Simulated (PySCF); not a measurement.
**Computed properties of B(H)2(Me)(OH2) (CH7BO), SMILES CB.O (of its parts, which are bonded in the computed structure), neutral, multiplicity 1**

B(H)2(Me)(OH2) (CH7BO), SMILES BC.O (of its parts, which are bonded in the computed structure), neutral, multiplicity 1. Geometry: PBE0-D3(BJ)/def2-TZVP. The values are those of a single conformer. All values are computed for the isolated molecule unless a solvent is named; none is compared with measurement here.

**Structure.** All 24 harmonic modes at PBE0-D3(BJ)/def2-TZVP (PySCF) are real, so it is a minimum.

**Vibrations.** The strongest infrared lines (harmonic, unscaled, degenerate partners summed) lie at 2516 cm⁻¹ (208 km/mol, H 90 %, B 10 %), 2452 cm⁻¹ (188 km/mol, H 94 %), 595 cm⁻¹ (171 km/mol, H 92 %). The softest mode is at 122 cm⁻¹ and the zero-point energy is 52.8 kcal/mol.

**Electronic structure.** ωB97X/def2-TZVPD (PySCF) places the frontier levels at -10.28 and 1.01 eV, a gap of 11.29 eV, and gives a dipole moment of 3.95 D and a mean polarisability of 39.6 bohr³.

**Excitations.** TDDFT-PBE0/def2-SVPD (PySCF) has S1 at 5.99 eV (207 nm, f = 0.002, dark); the most intense of the 10 singlets computed lies at 8.32 eV (f = 0.10). T1 (TDA) is at 5.84 eV. No vertical singlet excitation falls in the visible range (under 3.1 eV).

**NMR.** GIAO shifts at PBE0/pcSseg-1 (PySCF) (non-relativistic, atoms alike by connectivity averaged): ¹³C at 4.8 ppm against TMS; ¹H from 0.3 to 4.0 ppm against TMS; ¹¹B at -2.5 ppm against BF3.
